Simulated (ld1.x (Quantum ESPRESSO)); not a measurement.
Logarithmic derivatives: Cr (Z = 24), ultrasoft

```json
{"Element": "Cr (Z = 24)", "Generator": "ld1.x (Quantum ESPRESSO) 7.5", "Type": "ultrasoft", "Functional": "PBE", "Relativity": "scalar-relativistic", "Frozen core": "[Ne]", "Valence charge": "14", "Reference configuration": "3s2 3p6 3d4 4s2 4p0", "Partial waves": "3s (bound): rcut 1.45, rcutus 1.75 bohr; 4s (bound): rcut 1.45, rcutus 1.75 bohr; 3p (bound): rcut 1.30, rcutus 1.50 bohr; 4p (bound, empty): rcut 1.30, rcutus 1.50 bohr; 3d (bound): rcut 1.85, rcutus 2.20 bohr; 3d channel at 0.6 Ry: rcut 1.85, rcutus 2.20 bohr", "Local potential": "all-electron potential smoothed inside 1.15 bohr (lloc = -1)", "Core correction": "a·sin(br)/r model core, default radius (core density twice the valence density)", "Augmentation charge": "PSQ, inside the norm-conserving radii"}
```

The phase is arctan(r·u′/u) with u = r·R(r), unwrapped; energies in Ry, scanned from -8 to 5 Ry. A pole is an energy at which the radial function vanishes at the test radius. The pseudo phase is shifted by a multiple of π to meet the all-electron one at the reference energy, and phase errors are pseudo minus all-electron; the curves can meet again beyond the range given. Levels narrower than the energy grid can be missing from the lists of poles.

**Question.** For each channel, where are the poles, and over which energies does the pseudopotential scatter like the atom?

**Answer.**

| channel | radius (bohr) | reference energy (Ry) | poles, all-electron | poles, pseudo | unbroken range about the reference energy with phases within 0.05 rad | phase error 1 Ry above the reference energy (rad) |
| --- | --- | --- | --- | --- | --- | --- |
| s | 2.41 | -0.36 | -5.70, 2.70 | -5.70, 2.69 | the whole range | -0.000 |
| p | 2.41 | -0.10 | -3.56, 3.75 | -3.56, 3.65 | the whole range | -0.004 |
| d | 2.41 | -0.44 | -0.18 | -0.18, 2.05 | below 1.2 | -0.000 |

The ghost test of this file was not conclusive. Its overlap operator is not positive definite in a basis up to 400 Ry (lowest eigenvalue s -0.04, p -0.73, d -0.36), so the file is unfit for use: the generalised eigenproblem breaks down once the basis is large enough, and its test numbers describe a broken file.

Phases in the p channel:

```json
{"E (Ry)": "-8.00", "all-electron": "1.416", "pseudo": "1.416"}
{"E (Ry)": "-7.76", "all-electron": "1.414", "pseudo": "1.413"}
{"E (Ry)": "-7.52", "all-electron": "1.411", "pseudo": "1.411"}
{"E (Ry)": "-7.28", "all-electron": "1.408", "pseudo": "1.407"}
{"E (Ry)": "-7.04", "all-electron": "1.405", "pseudo": "1.404"}
{"E (Ry)": "-6.80", "all-electron": "1.401", "pseudo": "1.401"}
{"E (Ry)": "-6.56", "all-electron": "1.397", "pseudo": "1.397"}
{"E (Ry)": "-6.32", "all-electron": "1.393", "pseudo": "1.393"}
{"E (Ry)": "-6.08", "all-electron": "1.389", "pseudo": "1.389"}
{"E (Ry)": "-5.84", "all-electron": "1.384", "pseudo": "1.384"}
{"E (Ry)": "-5.60", "all-electron": "1.379", "pseudo": "1.379"}
{"E (Ry)": "-5.36", "all-electron": "1.373", "pseudo": "1.373"}
{"E (Ry)": "-5.12", "all-electron": "1.366", "pseudo": "1.366"}
{"E (Ry)": "-4.88", "all-electron": "1.358", "pseudo": "1.358"}
{"E (Ry)": "-4.64", "all-electron": "1.348", "pseudo": "1.348"}
{"E (Ry)": "-4.40", "all-electron": "1.334", "pseudo": "1.334"}
{"E (Ry)": "-4.16", "all-electron": "1.312", "pseudo": "1.312"}
{"E (Ry)": "-3.92", "all-electron": "1.259", "pseudo": "1.259"}
{"E (Ry)": "-3.68", "all-electron": "0.190", "pseudo": "0.189"}
{"E (Ry)": "-3.44", "all-electron": "-1.699", "pseudo": "-1.699"}
{"E (Ry)": "-3.20", "all-electron": "-1.761", "pseudo": "-1.761"}
{"E (Ry)": "-2.96", "all-electron": "-1.788", "pseudo": "-1.788"}
{"E (Ry)": "-2.72", "all-electron": "-1.808", "pseudo": "-1.808"}
{"E (Ry)": "-2.48", "all-electron": "-1.826", "pseudo": "-1.826"}
{"E (Ry)": "-2.24", "all-electron": "-1.844", "pseudo": "-1.844"}
{"E (Ry)": "-2.00", "all-electron": "-1.863", "pseudo": "-1.864"}
{"E (Ry)": "-1.76", "all-electron": "-1.886", "pseudo": "-1.886"}
{"E (Ry)": "-1.52", "all-electron": "-1.911", "pseudo": "-1.911"}
{"E (Ry)": "-1.28", "all-electron": "-1.942", "pseudo": "-1.942"}
{"E (Ry)": "-1.04", "all-electron": "-1.980", "pseudo": "-1.980"}
{"E (Ry)": "-0.80", "all-electron": "-2.028", "pseudo": "-2.028"}
{"E (Ry)": "-0.56", "all-electron": "-2.091", "pseudo": "-2.091"}
{"E (Ry)": "-0.32", "all-electron": "-2.178", "pseudo": "-2.178"}
{"E (Ry)": "-0.08", "all-electron": "-2.304", "pseudo": "-2.304"}
{"E (Ry)": "0.16", "all-electron": "-2.496", "pseudo": "-2.496"}
{"E (Ry)": "0.40", "all-electron": "-2.793", "pseudo": "-2.794"}
{"E (Ry)": "0.64", "all-electron": "-3.208", "pseudo": "-3.211"}
{"E (Ry)": "0.88", "all-electron": "-3.643", "pseudo": "-3.647"}
{"E (Ry)": "1.12", "all-electron": "-3.972", "pseudo": "-3.976"}
{"E (Ry)": "1.36", "all-electron": "-4.186", "pseudo": "-4.191"}
{"E (Ry)": "1.60", "all-electron": "-4.327", "pseudo": "-4.331"}
{"E (Ry)": "1.84", "all-electron": "-4.423", "pseudo": "-4.427"}
{"E (Ry)": "2.08", "all-electron": "-4.492", "pseudo": "-4.497"}
{"E (Ry)": "2.32", "all-electron": "-4.545", "pseudo": "-4.549"}
{"E (Ry)": "2.56", "all-electron": "-4.586", "pseudo": "-4.591"}
{"E (Ry)": "2.80", "all-electron": "-4.620", "pseudo": "-4.625"}
{"E (Ry)": "3.04", "all-electron": "-4.648", "pseudo": "-4.654"}
{"E (Ry)": "3.28", "all-electron": "-4.672", "pseudo": "-4.678"}
{"E (Ry)": "3.52", "all-electron": "-4.694", "pseudo": "-4.701"}
{"E (Ry)": "3.76", "all-electron": "-4.713", "pseudo": "-4.721"}
{"E (Ry)": "4.00", "all-electron": "-4.731", "pseudo": "-4.740"}
{"E (Ry)": "4.24", "all-electron": "-4.749", "pseudo": "-4.759"}
{"E (Ry)": "4.48", "all-electron": "-4.765", "pseudo": "-4.777"}
{"E (Ry)": "4.72", "all-electron": "-4.782", "pseudo": "-4.795"}
{"E (Ry)": "4.96", "all-electron": "-4.798", "pseudo": "-4.815"}
```

Cost: the calculation behind this took 0.98 s of wall time on one thread (processor not recorded).
